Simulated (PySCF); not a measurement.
SSn (SMILES [S]=[Sn]), singlet, at a GFN2-xTB geometry (such geometries of metal compounds can be far from the true shape) (all electrons, no relativity).

PySCF was given this input:
```python
from pyscf import gto, scf, dft

mol = gto.Mole()
mol.atom = '''
    Sn   -0.000000   -0.000000   -0.541068
    S     0.000000    0.000000    1.690837
'''
mol.basis = 'sto-3g'
mol.charge = 0
mol.spin = 0
mol.verbose = 4
mol.build()

mf = dft.RKS(mol)
mf.xc = 'pbe'
mf.kernel()
```

Problem. Give the number of basis functions at the level PySCF with PBE/STO-3G.

Solution. 36

Problem. What Mulliken (on the basis functions themselves) charges in atom order does PBE/STO-3G give?

Solution. Sn1 0.14, S2 -0.14

Problem. What dipole moment does PBE/STO-3G give?

Solution. 0.60 D

Problem. What is the computed nuclear repulsion energy (PBE/STO-3G)?

Solution. 189.6773 Eh

Problem. Predict the HOMO-LUMO gap from PBE/STO-3G.

Solution. 3.35 eV
